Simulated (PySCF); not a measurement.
Removing the step error of a finite difference

System: CH7BGeO2, singlet, at a GFN2-xTB geometry. Level: HF/6-31G, polarisability in PySCF. Sums are taken with unrounded values, so a last digit can differ.

Second differences of the energy in a field along z gave a polarisability along z of 42.377 bohr³ at step 0.005 and 42.418 bohr³ at step 0.02 (atomic units).

Problem. Extrapolate to zero step.

Solution. The leading error of a symmetric difference goes as h², so A(h) = A0 + c h². Then c = (42.418 - (42.377))/(0.02² - 0.005²) = 108 (atomic units) and A0 = 42.377 - c × 0.005² = 42.375 bohr³. The analytic value from the same program and level is 42.375 bohr³: the smaller step missed it by 0.003, the extrapolation by 0.000.
